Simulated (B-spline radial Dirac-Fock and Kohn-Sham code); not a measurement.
Elastic scattering of 24.1 keV electrons by atomic einsteinium

Level of theory: relativistic (Dirac) partial waves in the static field of the Dirac-Fock atom with Furness-McCarthy exchange, without polarisation or absorption potentials; a B-spline atomic structure program.

Input of the calculation (task.json; shells as n, l, electrons):

```json
{"items": [{
  "Z": 99,
  "q": 0,
  "cfg": [[1, 0, 2], [2, 0, 2], [2, 1, 6], [3, 0, 2], [3, 1, 6], [3, 2, 10], [4, 0, 2], [4, 1, 6], [4, 2, 10], [4, 3, 14], [5, 0, 2], [5, 1, 6], [5, 2, 10], [5, 3, 11], [6, 0, 2], [6, 1, 6], [7, 0, 2]],
  "A": 252,
  "rrms": 5.8505,
  "do": "elastic",
  "energies": [[24100.0, 0]],
  "theta": [0, 10, 20, 30, 40, 50, 60, 70, 80, 90, 100, 110, 120, 130, 140, 150, 160, 170, 180]
}]}
```

Launch: `python xray2_run.py task.json out`

| θ (°) | dσ/dΩ (a₀²/sr) | Sherman function |
| --- | --- | --- |
| 0 | 702 | 0.000 |
| 10 | 1.74 | 0.002 |
| 20 | 0.212 | 0.001 |
| 30 | 0.0659 | -0.024 |
| 40 | 0.0282 | -0.031 |
| 50 | 0.0142 | 0.027 |
| 60 | 0.00789 | 0.138 |
| 70 | 0.00481 | 0.234 |
| 80 | 0.00322 | 0.219 |
| 90 | 0.00244 | 0.042 |
| 100 | 0.00216 | -0.219 |
| 110 | 0.00218 | -0.416 |
| 120 | 0.00239 | -0.483 |
| 130 | 0.00269 | -0.454 |
| 140 | 0.00303 | -0.377 |
| 150 | 0.00333 | -0.283 |
| 160 | 0.00358 | -0.187 |
| 170 | 0.00373 | -0.093 |
| 180 | 0.00379 | 0.000 |

The total elastic cross section is 2.45 a₀², the first transport cross section 0.0619 a₀² and the second, weighted with (3/2) sin²θ, 0.107 a₀². The mean deflection is ⟨1 − cos θ⟩ = 0.0253, and 0.67 % of the collisions scatter beyond 90°.

On this grid of angles the cross section has a minimum near 100°.

Phase shifts modulo π (rad) for κ = −1 to −5: 0.643, -1.162, 0.880, 0.115, -0.436.
